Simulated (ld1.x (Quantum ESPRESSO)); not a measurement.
Scattering properties, RRKJ potential for As (Z = 33)

ld1.x (Quantum ESPRESSO) 7.5 input, shortened:

```
&input
   title='As', zed=33., rel=1, dft='BP', iswitch=3,
   config='[Ar] 3d10 4s2 4p1'
 /
 &inputp
   pseudotype=2, tm=.false., rho0=0.001, lloc=0,
   nlcc=.true., new_core_ps=.true., rcore=0.85
 /
3
4P  2  1   1.00   0.00  1.68  1.68  0.0
3D  3  2  10.00   0.00  0.94  0.94  0.0
4S  1  0   2.00   0.00  1.52  1.52  0.0
 &test
   configts(1)='3d10 4s2 4p1'
 /
```

The phase is arctan(r·u′/u) with u = r·R(r), unwrapped; energies in Ry, scanned from -7 to 5 Ry. A pole is an energy at which the radial function vanishes at the test radius. The pseudo phase is shifted by a multiple of π to meet the all-electron one at the reference energy, and phase errors are pseudo minus all-electron; the curves can meet again beyond the range given. Levels narrower than the energy grid can be missing from the lists of poles.

Q: For each channel, where are the poles, and over which energies does the pseudopotential scatter like the atom?

A:

```tsv
channel	radius (bohr)	reference energy (Ry)	poles, all-electron	poles, pseudo	unbroken range about the reference energy with phases within 0.05 rad	phase error 1 Ry above the reference energy (rad)
s	1.84	-2.47	1.01	0.85	below 3.7	-0.003
p	1.84	-1.68	2.75	2.85	the whole range	+0.001
d	1.84	-4.56	-4.45	-4.44	below -1.7	+0.012
```

Phases in the p channel:

| E (Ry) | all-electron | pseudo |
| --- | --- | --- |
| -7.00 | 1.308 | 1.307 |
| -6.48 | 1.291 | 1.290 |
| -5.96 | 1.270 | 1.268 |
| -5.44 | 1.243 | 1.242 |
| -4.92 | 1.210 | 1.209 |
| -4.40 | 1.165 | 1.165 |
| -3.88 | 1.104 | 1.104 |
| -3.36 | 1.013 | 1.012 |
| -2.84 | 0.866 | 0.866 |
| -2.32 | 0.604 | 0.604 |
| -1.80 | 0.129 | 0.129 |
| -1.28 | -0.492 | -0.492 |
| -0.76 | -0.934 | -0.933 |
| -0.24 | -1.175 | -1.174 |
| 0.28 | -1.314 | -1.312 |
| 0.80 | -1.402 | -1.399 |
| 1.32 | -1.464 | -1.460 |
| 1.84 | -1.510 | -1.506 |
| 2.36 | -1.547 | -1.542 |
| 2.88 | -1.578 | -1.573 |
| 3.40 | -1.606 | -1.599 |
| 3.92 | -1.632 | -1.623 |
| 4.44 | -1.657 | -1.645 |
| 4.96 | -1.682 | -1.668 |

Cost: the run behind this took 1.9 s (wall time) on one thread (processor not recorded).
